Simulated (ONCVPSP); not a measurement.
potassium (K) ONCV: all-electron and pseudo phase curves

K (Z = 19), optimised norm-conserving Vanderbilt (ONCV), made with ONCVPSP 4.0.1 (PBE, fully relativistic). Core [Ne], reference 3s2 3p6 4s1. Waves: 3s+4s: rc 2.50 bohr, ncon 4, nbas 8, qcut 4.9 1/bohr, 2 projectors; 3p: rc 1.65 bohr, ncon 3, nbas 7, qcut 7.5 1/bohr, 2 projectors, debl 0.6 Ha; d scattering state at 0.18 Ha: rc 2.10 bohr, ncon 3, nbas 7, qcut 4.9 1/bohr, 2 projectors, debl 3.1 Ha. Local part: polynomial inside 1.65 bohr (lpopt 5, dvloc0 0 Ha). Core correction: Teter function, fcfact 4.5, rcfact 1.75.

Open shells are filled in proportion to 2j + 1.

In the p channel the program set the typed energies aside and used -0.688, 0.250 Ha (j = l + 1/2; the other j can differ).

The phase is arctan(r·R′/R) of the radial function R(r), unwrapped; energies in Ha, scanned from -3 to 5 Ha. A pole is an energy at which the radial function vanishes at the test radius. The pseudo phase is shifted by a multiple of π to meet the all-electron one at the reference energy, and phase errors are pseudo minus all-electron; the curves can meet again beyond the range given. Levels narrower than the energy grid can be missing from the lists of poles.

| channel | radius (bohr) | reference energy (Ha) | poles, all-electron | poles, pseudo | unbroken range about the reference energy with phases within 0.05 rad | phase error 1 Ha above the reference energy (rad) |
| --- | --- | --- | --- | --- | --- | --- |
| s | 2.53 | -0.09 | -1.22, 2.14 | -1.22, 2.08 | below 3.0 | -0.002 |
| p3/2 | 1.67 | -0.69 | 0.42 | 0.42 | the whole range | +0.000 |
| p1/2 | 1.67 | -0.70 | 0.40 | 0.40 | the whole range | +0.000 |
| d5/2 | 2.13 | 0.18 | 0.74, 4.52 | 0.75, 4.63 | below 1.7 | +0.012 |
| d3/2 | 2.13 | 0.18 | 0.74, 4.52 | 0.76, 4.63 | below 1.6 | +0.016 |

Phases in the p1/2 channel:

| E (Ha) | all-electron | pseudo |
| --- | --- | --- |
| -2.98 | 1.135 | 1.135 |
| -2.76 | 1.092 | 1.092 |
| -2.54 | 1.037 | 1.037 |
| -2.32 | 0.963 | 0.963 |
| -2.10 | 0.858 | 0.857 |
| -1.88 | 0.699 | 0.699 |
| -1.66 | 0.451 | 0.451 |
| -1.44 | 0.071 | 0.071 |
| -1.22 | -0.399 | -0.399 |
| -1.00 | -0.800 | -0.800 |
| -0.78 | -1.067 | -1.067 |
| -0.56 | -1.238 | -1.238 |
| -0.34 | -1.354 | -1.354 |
| -0.12 | -1.437 | -1.437 |
| 0.10 | -1.501 | -1.501 |
| 0.32 | -1.554 | -1.554 |
| 0.54 | -1.599 | -1.599 |
| 0.76 | -1.639 | -1.640 |
| 0.98 | -1.678 | -1.678 |
| 1.20 | -1.717 | -1.717 |
| 1.42 | -1.758 | -1.758 |
| 1.64 | -1.802 | -1.802 |
| 1.86 | -1.853 | -1.853 |
| 2.08 | -1.915 | -1.915 |
| 2.30 | -1.992 | -1.994 |
| 2.52 | -2.097 | -2.099 |
| 2.74 | -2.245 | -2.249 |
| 2.96 | -2.463 | -2.473 |
| 3.18 | -2.787 | -2.804 |
| 3.40 | -3.201 | -3.226 |
| 3.62 | -3.600 | -3.624 |
| 3.84 | -3.894 | -3.914 |
| 4.06 | -4.089 | -4.106 |
| 4.28 | -4.221 | -4.235 |
| 4.50 | -4.314 | -4.325 |
| 4.72 | -4.382 | -4.392 |
| 4.94 | -4.434 | -4.443 |

Time and hardware: the ONCVPSP run behind this took 6 s on one thread (processor not recorded).
